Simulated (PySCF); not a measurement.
## Variants of one PySCF input: BeCl

Base input, run as `OMP_NUM_THREADS=1 python input.py` with PySCF 2.14:

```python
from pyscf import gto, scf, mp

mol = gto.M(
    atom='Be 0 0 0; Cl 0 0 1.795',
    basis='6-31g*',
    charge=0,
    spin=1,
    symmetry=True,
    verbose=4,
)
mf = scf.UHF(mol)
mf.kernel()
mp.MP2(mf).kernel()
mf.dip_moment()
print('orbital energies (hartree):', [e[max(0, n-3):n+3].round(4) for e, n in zip(mf.mo_energy, mol.nelec)])
```

Base result: E(SCF) = -474.149732 Eh, 10 cycles, E(MP2) − E(SCF) = -0.15430 Eh, ⟨S²⟩ = 0.752, μz(SCF) = -1.28 D. The bond length is a typed value, not an optimised one. No search for the lowest solution was made.

Run time: 0.68 s on 1 thread of Intel Xeon Gold 6455B (shared host), peak memory 0.12 GiB.

Each row names what differs from the base; energies in brackets are changes from the base.

| change | result |
| --- | --- |
| spin (2S): 1 → 3 | not converged: SCF after 50 cycles |
| second-order solver: off → on | E(SCF) = -474.149732 Eh (+0.0000 eV), 3 cycles, E(MP2) − E(SCF) = -0.15430 Eh, ⟨S²⟩ = 0.752, μz(SCF) = -1.28 D |
| step after the SCF: mp2 → stability; point-group symmetry: on → off | E(SCF) = -474.149732 Eh (+0.0000 eV), 10 cycles, ⟨S²⟩ = 0.752, μz(SCF) = -1.28 D, internal stable; real -> complex stable; UHF/UKS -> GHF/GKS stable |
| basis set: 6-31g* → tzvp-def2 [unsound on purpose] | stops with BasisNotFoundError (tzvp-def2) |
| convergence threshold: default → 0.001 [unsound on purpose] | E(SCF) = -474.149727 Eh (+0.0001 eV), 5 cycles, E(MP2) − E(SCF) = -0.15431 Eh, ⟨S²⟩ = 0.752, μz(SCF) = -1.29 D |
| Cartesian functions: off → on | E(SCF) = -474.151241 Eh (-0.0411 eV), 10 cycles, E(MP2) − E(SCF) = -0.16241 Eh, ⟨S²⟩ = 0.752, μz(SCF) = -1.28 D |
| spin-free X2C: off → on [basis contracted without relativity] | E(SCF) = -475.400907 Eh, 10 cycles, E(MP2) − E(SCF) = -0.15419 Eh, ⟨S²⟩ = 0.752, μz(SCF) = -1.28 D |
| basis set: 6-31g* → 3-21g | E(SCF) = -471.883346 Eh (+61.6715 eV), 10 cycles, E(MP2) − E(SCF) = -0.06140 Eh, ⟨S²⟩ = 0.752, μz(SCF) = -1.81 D |
| density fitting: none → weigend [this fitting set is unfit for the basis or for exact exchange; a fit set errs by some meV] | E(SCF) = -472.101121 Eh (+55.7455 eV), 10 cycles, E(MP2) − E(SCF) = -0.15645 Eh, ⟨S²⟩ = 0.752, μz(SCF) = -1.24 D |
| functional: none (Hartree–Fock) → revpbe; SCF type: UHF → UKS; step after the SCF: mp2 → analyze | E(SCF) = -474.844021 Eh, 8 cycles, ⟨S²⟩ = 0.752, μz(SCF) = -0.82 D |
| geometry: bond 1.795 → bond 0.5 [unsound on purpose] | E(SCF) = -465.355259 Eh, 12 cycles, E(MP2) − E(SCF) = -0.15771 Eh, ⟨S²⟩ = 0.755, μz(SCF) = 3.63 D |
| step after the SCF: mp2 → nevpt2; SCF type: UHF → ROHF; active space: default → 1 electrons in 2 orbitals | stops with PointGroupSymmetryError (Incomplete 2D-irrep orbitals for cylindrical symmetry.) after the SCF |
| frozen orbitals: 0 → 21 [unsound on purpose] | stops with ValueError (negative dimensions are not allowed) after the SCF |
| step after the SCF: mp2 → ccsd(t); frozen orbitals: 0 → 5 | E(SCF) = -474.149732 Eh (+0.0000 eV), 10 cycles, E(CCSD) − E(SCF) = -0.16277 Eh, (T) = -0.00419 Eh, ⟨S²⟩ = 0.752, μz(SCF) = -1.28 D |
| functional: none (Hartree–Fock) → pw91; SCF type: UHF → UKS; step after the SCF: mp2 → analyze | E(SCF) = -474.902196 Eh, 8 cycles, ⟨S²⟩ = 0.752, μz(SCF) = -0.82 D |
| functional: none (Hartree–Fock) → pbesol; SCF type: UHF → UKS; step after the SCF: mp2 → analyze | E(SCF) = -473.927278 Eh, 8 cycles, ⟨S²⟩ = 0.752, μz(SCF) = -0.83 D |
| functional: none (Hartree–Fock) → mn15; SCF type: UHF → UKS; step after the SCF: mp2 → analyze | E(SCF) = -474.793772 Eh, 9 cycles, ⟨S²⟩ = 0.752, μz(SCF) = -1.34 D |
| step after the SCF: mp2 → casci; SCF type: UHF → ROHF; active space: default → 3 electrons in 4 orbitals | stops with PointGroupSymmetryError (Incomplete 2D-irrep orbitals for cylindrical symmetry.) after the SCF |
| electric field along z (a.u.): none → 0.005; point-group symmetry: on → off | E(SCF) = -474.147571 Eh (+0.0588 eV), 11 cycles, E(MP2) − E(SCF) = -0.15505 Eh, ⟨S²⟩ = 0.752, μz(SCF) = -0.91 D |
| length unit: angstrom → bohr [unsound on purpose] | E(SCF) = -472.840543 Eh (+35.6248 eV), 10 cycles, E(MP2) − E(SCF) = -0.16560 Eh, ⟨S²⟩ = 0.753, μz(SCF) = 2.01 D |
